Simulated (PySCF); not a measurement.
C2H3 (SMILES [CH]=C), doublet (typed; the unrestricted solution is spin-contaminated), at a GFN2-xTB geometry; CCSD/pcseg-1 (PySCF).

Starting point, a job that works:

PySCF was given this input:
```python
from pyscf import gto, scf, cc

mol = gto.M(
    atom='''
C     0.052544   -0.574335   -0.017338
C     0.036991    0.712736    0.021975
H    -0.843871   -1.201497   -0.040558
H     0.974659   -1.139616   -0.030490
H    -0.667997    1.510703    0.043223
''',
    basis='pcseg-1',
    charge=0,
    spin=1,
    verbose=4,
)

mf = scf.UHF(mol)
mf.kernel()

mycc = cc.CCSD(mf)
mycc.kernel()
print('E(CCSD) = %.10f' % mycc.e_tot)
mf.analyze()
```

It converges to -77.64180 Eh.

Edit:
```diff
     spin=1,
+    max_memory=4,
 )
```

Predict the outcome of the edited job.

max_memory was typed in GB, but PySCF reads MB. The program accepts it and gives the same energy as the correct input, -77.64180 Eh, so here the slip does no harm.

Edit:
```diff
 mf = scf.UHF(mol)
-mf.kernel()
+mf.kernel
+print('E =', mf.e_tot)
 print('E(CCSD) = %.10f' % mycc.e_tot)
-mf.analyze()
```

Predict the outcome of the edited job.

mf.kernel was named but not called. The script prints E = 0, as no SCF has run by then; the correlated step runs the SCF itself and ends at -77.64180 Eh, so the printed SCF energy alone is wrong.

Edit:
```diff
     atom='''
-C     0.052544   -0.574335   -0.017338
-C     0.036991    0.712736    0.021975
-H    -0.843871   -1.201497   -0.040558
-H     0.974659   -1.139616   -0.030490
-H    -0.667997    1.510703    0.043223
+C     0.05254389   -0.57433481   -0.01733787
+C     0.03699099    0.71273635    0.02197531
+C     0.03699099    0.71273635    0.02197531
+H    -0.84387122   -1.20149708   -0.04055811
+H     0.97465882   -1.13961553   -0.03048968
+H    -0.66799688    1.51070337    0.04322315
 ''',
```

What happens when this is run?

The line of atom 2 was pasted twice. The program stops before any SCF cycle: `RuntimeError: Ill geometry`.

Edit:
```diff
-mf = scf.UHF(mol)
+mf = scf.RHF(mol)
 mf.kernel()
```

Predict the outcome of the edited job.

A restricted method was typed for an open shell. The run ends without an error and gives nearly the same energy, -56.1 µEh from the correct input's -77.64180 Eh.
